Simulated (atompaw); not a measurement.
## Pseudopotential generation for indium: PAW (atompaw), PBE, scalar-relativistic.

- Element: indium (In)
- Generator: atompaw 4.2.0.5
- Type: PAW
- Functional: PBE
- Relativity: scalar-relativistic
- Frozen core: [Ar] 3d10
- Valence charge: 21
- Reference configuration: 4s2 4p6 4d10 5s2 5p1
- Partial waves: 4s (bound): rc 1.35 bohr; 5s (bound): rc 1.70 bohr; 4p (bound): rc 1.40 bohr; 5p (bound): rc 1.70 bohr; 4d (bound): rc 1.70 bohr; 4d channel at -1 Ry: rc 1.10 bohr
- Local potential: bessel scheme, radius 1.40 bohr
- Core correction: smooth core density matched at 1.55 bohr
- Augmentation charge: sinc compensation charge, radius 1.50 bohr; PAW radius 1.70 bohr; waves and projectors: custom rrkj vanderbiltortho

Problem. Does the generator finish with these settings?

Solution. No. atompaw 4.2.0.5 stopped with "atompaw: The overlap operator has at least one negative eigenvalue!": the overlap operator built from these waves and projectors is not positive definite.

The atompaw run behind this lasted 6.6 s of wall time on one thread (processor not recorded).
